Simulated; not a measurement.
Results of a calculation; reference values are marked as such.
Rh, 45 electrons, occupied as [Ar] 3d10 4s2 4p5.5 4d8 5s1 4f0.5 (fractional occupations, a model configuration).

Level of theory: scalar-relativistic Kohn-Sham, SCAN, spin-polarised, spherical densities, finite nucleus; open shells are filled with parallel spins first (spin-orbit coupling, left out, can overturn this in heavy ions); meta-GGA in the generalised Kohn-Sham scheme; Fermi nuclear charge, rms radius 4.4945 fm (a radial shooting solver on a logarithmic mesh with Libxc functionals).

Energy parts (hartree):
| part | energy |
|---|---|
| total | -4784.11360 |
| kinetic | 4954.75726 |
| electron-nucleus | -11537.99590 |
| Hartree | 1938.28880 |
| exchange-correlation | -139.16375 |

Orbitals (lengths in bohr, moments of r in powers of bohr; <r^-3> diverges for s and p1/2):
orbital	occ.	eigenvalue (hartree)	<r^-3>
1s up	1	-848.6307	-
1s down	1	-848.6247	-
2s up	1	-123.7696	-
2s down	1	-123.7538	-
2p up	3	-110.8246	3246
2p down	3	-110.8091	3246
3s up	1	-22.52931	-
3s down	1	-22.51956	-
3p up	3	-18.23325	567.0
3p down	3	-18.22060	566.5
3d up	5	-11.39888	76.48
3d down	5	-11.37937	76.46
4s up	1	-3.37801	-
4s down	1	-3.27840	-
4p up	3	-2.16015	88.06
4p down	2.5	-2.06143	88.27
4d up	5	-0.44412	6.762
4d down	3	-0.35218	6.679
5s up	1	-0.31339	-
4f up	0.5	-0.01011	0.00007642

The highest occupied level is 4f up at -0.275 eV. Summed over all electrons, <r^2> = 461.3 bohr^2, which gives a Langevin (diamagnetic) susceptibility term of -365 x 10^-6 cm^3/mol. Spin moment in Bohr magnetons: 4. The density falls to 0.001 e/bohr^3 at r = 4.17 bohr. The electron density at the nucleus is 1.237e+05 e/bohr^3 (large components only). The spin density at the nucleus is 17.85 e/bohr^3 (1s -0.21, 2s -0.45, 3s 1.21, 4s -0.98, 5s 18.28).

Empty levels of this run are not shown, since the potential may be unsettled where no density lies.

Timing: the run behind this took 0.32 s (wall time) on one thread (processor not recorded).
